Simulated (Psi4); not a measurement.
H$_{4}$As$_{2}$F$_{4}$Ga$_{2}$, singlet, geometry from GFN2-xTB (such geometries of metal compounds can be far from the true shape); B3LYP/STO-3G (Psi4 1.11).

The Psi4 input:
```
memory 2 GB

molecule {
0 1
  Ga    1.26531324    1.17305256    0.54146804
  Ga   -0.96081441   -1.08955435   -0.41090801
  As    0.32204040    3.33058346    0.07443057
  H    -0.22281434    3.36374378    1.48172250
  H    -0.90975277    2.61474262   -0.38571392
  F     2.73892581    0.41405079    1.17682113
  F     0.72150626   -0.11475080   -1.06864127
  As   -0.84601771   -3.47434229   -0.41827585
  H    -1.55210633   -3.47678547    0.91491276
  H     0.47260851   -3.35986031    0.28907711
  F    -0.19809595   -0.14818381    1.27370445
  F    -2.14413035    0.18374569   -0.82638047
}

set basis sto-3g
set guess sap

energy('b3lyp')
print_variables()
```

It wrote (shortened):

```
   => Loading Basis Set <=

    Name: STO-3G
    Role: ORBITAL
    Keyword: BASIS

         ---------------------------------------------------------
                                   SCF
               by Justin Turney, Rob Parrish, Andy Simmonett
                          and Daniel G. A. Smith
                              RKS Reference
         ---------------------------------------------------------

  ==> Geometry <==

    Molecular point group: c1
    Full point group: C1

    Geometry (in Angstrom), charge = 0, multiplicity = 1:

       Center              X                  Y                   Z               Mass
    ------------   -----------------  -----------------  -----------------  -----------------
         GA           1.263286447728     1.171743171003     0.552049019396    68.925573500000
         GA          -0.962841202272    -1.090863738997    -0.400327030604    68.925573500000
         AS           0.320013607728     3.329274071003     0.085011549396    74.921594570000
         H           -0.224841132272     3.362434391003     1.492303479396     1.007825032230
         H           -0.911779562272     2.613433231003    -0.375132940604     1.007825032230
         F            2.736899017728     0.412741401003     1.187402109396    18.998403162730
         F            0.719479467728    -0.116060188997    -1.058060290604    18.998403162730
         AS          -0.848044502272    -3.475651678997    -0.407694870604    74.921594570000
         H           -1.554133122272    -3.478094858997     0.925493739396     1.007825032230
         H            0.470581717728    -3.361169698997     0.299658089396     1.007825032230
         F           -0.200122742272    -0.149493198997     1.284285429396    18.998403162730
         F           -2.146157142272     0.182436301003    -0.815799490604    18.998403162730

  Running in c1 symmetry.

  Rotational constants: A =      0.03817  B =      0.00766  C =      0.00671 [cm^-1]
  Rotational constants: A =   1144.17007  B =    229.55250  C =    201.06628 [MHz]
  Nuclear repulsion = 1945.335162962660661

  Charge       = 0
  Multiplicity = 1
  Electrons    = 168
  Nalpha       = 84
  Nbeta        = 84

  ==> Algorithm <==

  SCF Algorithm Type is DF.
  DIIS enabled.
  MOM disabled.
  Fractional occupation disabled.
  Guess Type is SAP.
  Energy threshold   = 1.00e-06
  Density threshold  = 1.00e-06
  Integral threshold = 1.00e-12

  ==> Primary Basis <==

  Basis Set: STO-3G
    Blend: STO-3G
    Number of shells: 48
    Number of basis functions: 96
    Number of Cartesian functions: 100
    Spherical Harmonics?: true
    Max angular momentum: 2

  ==> DFT Potential <==

   => LibXC <=

    Version 7.1.2
    S. Lehtola, C. Steigemann, M. J. T. Oliveira, and M. A. L. Marques,  SoftwareX 7, 1–5 (2018) (10.1016/j.softx.2017.11.002)

   => Composite Functional: B3LYP <=

    B3LYP Hyb-GGA Exchange-Correlation Functional

    P. J. Stephens, F. J. Devlin, C. F. Chabalowski, and M. J. Frisch,  J. Phys. Chem. 98, 11623 (1994) (10.1021/j100096a001)

    Deriv               =              1
    GGA                 =           TRUE
    Meta                =          FALSE

    Exchange Hybrid     =           TRUE
    MP2 Hybrid          =          FALSE

   => Exchange Functionals <=

    0.0800   Slater exchange
    0.7200         Becke 88

   => Exact (HF) Exchange <=

    0.2000               HF

   => Correlation Functionals <=

    0.1900   Vosko, Wilk & Nusair (VWN5_RPA)
    0.8100   Lee, Yang & Parr

   => LibXC Density Thresholds  <==

    XC_HYB_GGA_XC_B3LYP:  1.00E-15

   => Molecular Quadrature <=

    Radial Scheme          =       TREUTLER
    Pruning Scheme         =           NONE
    Nuclear Scheme         =       TREUTLER

    Blocking Scheme        =         OCTREE
    BS radius alpha        =              1
    Pruning alpha          =              1
    Radial Points          =             75
    Spherical Points       =            302
    Total Points           =         252045
    Total Blocks           =           1902
    Max Points             =            256
    Max Functions          =             67
    Weights Tolerance      =       1.00E-15

   => Loading Basis Set <=

    Name: (STO-3G AUX)
    Role: JKFIT
    Keyword: DF_BASIS_SCF

  ==> Integral Setup <==

  SCF_SUBTYPE=INCORE selected. In-core MEM_DF algorithm will be used.
  Using in-core AOs.

  ==> MemDFJK: Density-Fitted J/K Matrices <==

    J tasked:                   Yes
    K tasked:                   Yes
    wK tasked:                   No
    Algorithm:                 Core
    Schwarz Cutoff:           1E-12
    Mask sparsity (%):      27.4306
    Fitting Condition:        1E-10

   => Auxiliary Basis Set <=

  Basis Set: (STO-3G AUX)
    Blend: DEF2-UNIVERSAL-JKFIT
    Number of shells: 364
    Number of basis functions: 1444
    Number of Cartesian functions: 1936
    Spherical Harmonics?: true
    Max angular momentum: 5

  Minimum eigenvalue in the overlap matrix is 2.5598514452E-01.
  Reciprocal condition number of the overlap matrix is 1.2435576728E-01.
    Using symmetric orthogonalization.

  ==> Pre-Iterations <==

  SCF Guess: Superposition of Atomic Potentials (doi:10.1021/acs.jctc.8b01089).

  ==> SAP guess <==

   => Molecular Quadrature <=

    Radial Scheme          =       TREUTLER
    Pruning Scheme         =           NONE
    Nuclear Scheme         =       TREUTLER

    Blocking Scheme        =         OCTREE
    BS radius alpha        =              1
    Pruning alpha          =              1
    Radial Points          =             75
    Spherical Points       =            302
    Total Points           =         252045
    Total Blocks           =           1902
    Max Points             =            256
    Max Functions          =             67
    Weights Tolerance      =       1.00E-15

   -------------------------------------------------------
    Irrep   Nso     Nmo     Nalpha   Nbeta   Ndocc  Nsocc
   -------------------------------------------------------
     A         96      96      84      84      84       0
   -------------------------------------------------------
    Total      96      96      84      84      84       0
   -------------------------------------------------------

  ==> Iterations <==

                           Total Energy        Delta E     RMS |[F,P]|

   @DF-RKS iter   1: -8621.10495015492961   -8.62110e+03   7.02483e-03 ADIIS/DIIS
   @DF-RKS iter   2: -8543.16694210113747    7.79380e+01   8.67803e-02 ADIIS/DIIS
   @DF-RKS iter   3: -8609.40122885585515   -6.62343e+01   5.57590e-02 ADIIS/DIIS
   @DF-RKS iter   4: -8574.73802132994933    3.46632e+01   6.91390e-02 ADIIS/DIIS
   @DF-RKS iter   5: -8621.21016821578087   -4.64721e+01   8.36305e-03 ADIIS/DIIS
   @DF-RKS iter   6: -8620.46427050762759    7.45898e-01   1.70297e-02 ADIIS/DIIS
   @DF-RKS iter   7: -8621.45913626843867   -9.94866e-01   6.25786e-03 ADIIS/DIIS
   @DF-RKS iter   8: -8621.51003610275984   -5.08998e-02   5.51750e-03 ADIIS/DIIS
   @DF-RKS iter   9: -8621.50642667755346    3.60943e-03   5.56357e-03 ADIIS/DIIS
   @DF-RKS iter  10: -8621.49953874274433    6.88793e-03   5.66359e-03 ADIIS/DIIS
   @DF-RKS iter  11: -8621.67625179212882   -1.76713e-01   1.71517e-03 ADIIS/DIIS
   @DF-RKS iter  12: -8621.68754159488344   -1.12898e-02   1.33171e-03 ADIIS/DIIS
   @DF-RKS iter  13: -8621.70020848338208   -1.26669e-02   2.35599e-04 ADIIS/DIIS
   @DF-RKS iter  14: -8621.70076912460900   -5.60641e-04   4.53907e-05 DIIS
   @DF-RKS iter  15: -8621.70082243338948   -5.33088e-05   1.41558e-05 DIIS
   @DF-RKS iter  16: -8621.70083054233692   -8.10895e-06   1.12764e-05 DIIS
   @DF-RKS iter  17: -8621.70083301067098   -2.46833e-06   3.94924e-06 DIIS
   @DF-RKS iter  18: -8621.70083342034195   -4.09671e-07   2.84064e-06 DIIS
   @DF-RKS iter  19: -8621.70083349335619   -7.30142e-08   6.16894e-07 DIIS
  Energy and wave function converged.

  ==> Post-Iterations <==

   Electrons on quadrature grid:
      Ntotal   =  168.0000979969 ; deviation = 9.800e-05

    Orbital Energies [Eh]
    ---------------------

    Doubly Occupied:

[...]
    Virtual:

[...]
    Final Occupation by Irrep:
              A
    DOCC [    84 ]
    NA   [    84 ]
    NB   [    84 ]

  @DF-RKS Final Energy: -8621.70083349335619

   => Energetics <=

    Nuclear Repulsion Energy =           1945.3351629626606609
    One-Electron Energy =              -15965.5859890180618095
    Two-Electron Energy =                5689.6803989048885342
    DFT Exchange-Correlation Energy =    -291.1304063428435711
    Empirical Dispersion Energy =           0.0000000000000000
    VV10 Nonlocal Energy =                  0.0000000000000000
    Total Energy =                      -8621.7008334933561855

Computation Completed

Properties will be evaluated at   0.000000,   0.000000,   0.000000 [a0]

Properties computed using the SCF density matrix

 Multipole Moments:

 ------------------------------------------------------------------------------------
     Multipole            Electronic (a.u.)      Nuclear  (a.u.)        Total (a.u.)
 ------------------------------------------------------------------------------------

 L = 1.  Multiply by 2.5417464519 to convert [e a0] to [Debye]
 Dipole X            :          0.6205268           -0.6434548           -0.0229279
 Dipole Y            :          0.3261985           -0.4156959           -0.0894974
 Dipole Z            :         -2.9649664            3.3591852            0.3942188
 Magnitude           :                                                    0.4048999

 ------------------------------------------------------------------------------------

  Variable Map:
  ----------------------------------------------------------------------------
[...]
  Array Variable Map:
  ----------------------------------------------------------------------------
[...]
[...]
```
